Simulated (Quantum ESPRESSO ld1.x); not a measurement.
Question: Species: Rn3+. Configuration: [Hg] 6p3. Calculated with ld1.x of Quantum ESPRESSO 7.5: Dirac Kohn-Sham, revPBE, spin-unpolarised, spherical densities, point nucleus; open shells fill j = l - 1/2 first. Some entries of the table are withheld. Estimate them.

| orbital | occ. | eigenvalue (hartree) | r(max) (bohr) |
|---|---|---|---|
| 1s1/2 | 2 | -3619.39 | 0.009112 |
| 2s1/2 | 2 | -659.328 | 0.05362 |
| 2p1/2 | 2 | -634.189 | 0.03889 |
| 2p3/2 | 4 | -533.069 | 0.04708 |
| 3s1/2 | 2 | (1) | 0.1510 |
| 3p1/2 | 2 | -151.160 | 0.1403 |
| 3p3/2 | 4 | -128.287 | 0.1568 |
| 3d3/2 | 4 | -109.945 | 0.1213 |
| 3d5/2 | 6 | -105.159 | 0.1257 |
| 4s1/2 | 2 | -39.5954 | 0.3379 |
| 4p1/2 | 2 | -34.5975 | 0.3347 |
| 4p3/2 | 4 | -28.8487 | 0.3674 |
| 4d3/2 | 4 | -20.7877 | (2) |
| 4d5/2 | 6 | -19.7171 | (3) |
| 4f5/2 | 6 | (4) | 0.3187 |
| 4f7/2 | 8 | (5) | 0.3231 |
| 5s1/2 | 2 | (6) | 0.7207 |
| 5p1/2 | 2 | -6.68991 | 0.7491 |
| 5p3/2 | 4 | -5.48842 | 0.8228 |
| 5d3/2 | 4 | -2.90020 | 0.9200 |
| 5d5/2 | 6 | -2.73657 | 0.9466 |
| 6s1/2 | 2 | -1.84363 | (7) |
| 6p1/2 | 2 | -1.37928 | (8) |
| 6p3/2 | 1 | -1.20353 | (9) |

Answer: 
(1) 3s1/2 eigenvalue (hartree): -162.517
(2) 4d3/2 r(max) (bohr): 0.3569
(3) 4d5/2 r(max) (bohr): 0.3666
(4) 4f5/2 eigenvalue (hartree): -9.19618
(5) 4f7/2 eigenvalue (hartree): -8.93740
(6) 5s1/2 eigenvalue (hartree): -8.49796
(7) 6s1/2 r(max) (bohr): 1.621
(8) 6p1/2 r(max) (bohr): 1.808
(9) 6p3/2 r(max) (bohr): 2.004

Run time: the run behind this took 1.1 s on one thread (processor not recorded).
